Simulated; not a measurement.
The plutonium ion Pu72+, configuration [Ar] 3d4 (the NIST ground configuration). Method: Dirac Kohn-Sham, PBE, spin-unpolarised, spherical densities, point nucleus; open shells are shared between the two j in proportion to 2j + 1; computed with a radial shooting solver on a logarithmic mesh with Libxc functionals.

Spin-orbit splittings of the eigenvalues, e(l+1/2) - e(l-1/2), with zeta = 2 splitting/(2l+1) and mean radii in bohr:

| shell | occ. | splitting (eV) | zeta (eV) | <r> j=l-1/2 | <r> j=l+1/2 |
|---|---|---|---|---|---|
| 2p | 6 | 4313 | 2876 | 0.04387 | 0.05420 |
| 3p | 6 | 1109 | 739.6 | 0.1274 | 0.1437 |
| 3d | 4 | 233.3 | 93.34 | 0.1226 | 0.1274 |

Timing: the run behind this needed 0.1 s (wall time) on one thread (processor not recorded).
